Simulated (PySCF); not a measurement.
Molecule: SMILES COCOCC#N, C4H7NO2.

Geometry (Å), atoms numbered from 1 in this order:
```xyz
14

C     2.141   -0.267    0.362
O     1.050    0.548    0.744
C     0.189    0.860   -0.302
O    -0.549   -0.242   -0.756
C    -1.470   -0.742    0.199
C    -2.615    0.135    0.370
N    -3.498    0.849    0.492
H     2.705   -0.466    1.270
H     1.797   -1.209   -0.076
H     2.776    0.253   -0.362
H     0.736    1.215   -1.187
H    -0.472    1.652    0.078
H    -0.981   -0.876    1.176
H    -1.810   -1.711   -0.180
```

Frames of a GFN2-xTB Langevin trajectory at 200 K; GIAO PBE0/pcSseg-1 shieldings in PySCF 2.14, gas phase, non-relativistic; equivalent atoms averaged within each frame.

Scale: ¹³C (186.93 ppm) and ¹H (31.72 ppm) against TMS; H2O for ¹⁷O (336.08 ppm); NH3 for ¹⁵N (267.73 ppm) (reference shieldings calculated alike). The references are static minima.

Task: How do the shifts (ppm) fluctuate along the trajectory?

Result: 
| time (fs) | C6 | C3 | C1 | C5 | O2 | O4 | N7 | H11/H12 | H8/H9/H10 | H13/H14 |
| --- | --- | --- | --- | --- | --- | --- | --- | --- | --- | --- |
| 250 | 124.3 | 96.8 | 62.4 | 52.4 | 45.6 | 44.9 | 317.3 | 4.82 | 4.11 | 4.09 |
| 425 | 117.9 | 104.4 | 60.4 | 58.4 | 60.9 | 103.2 | 310.5 | 5.72 | 3.79 | 4.23 |
| 625 | 121.8 | 93.5 | 60.4 | 51.9 | 53.6 | 48.1 | 317.7 | 4.22 | 3.98 | 4.73 |
| 800 | 124.1 | 93.4 | 57.1 | 53.7 | 38.7 | 55.9 | 321.0 | 5.16 | 3.83 | 4.50 |
| 1000 | 118.7 | 96.8 | 57.3 | 49.9 | 43.3 | 60.0 | 301.9 | 4.55 | 3.27 | 4.31 |
| mean of frames | 121.4 | 97.0 | 59.5 | 53.2 | 48.4 | 62.4 | 313.7 | 4.89 | 3.80 | 4.37 |
| standard deviation | 3.0 | 4.4 | 2.3 | 3.2 | 8.8 | 23.6 | 7.6 | 0.58 | 0.32 | 0.25 |

5 frames give an uncertainty of the mean of about the standard deviation over 2.2 at best, since frames this close in time may not be independent; classical motion lacks zero-point vibration, and the reference would need the same averaging.

Time and hardware: 5 timed runs behind this (PBE0/pcSseg-1 NMR shielding; inputs of 14 atoms) needed 14 s of wall time each, on one thread of Intel Xeon Platinum 8488C. The hosts were shared with other jobs, which can slow a run.
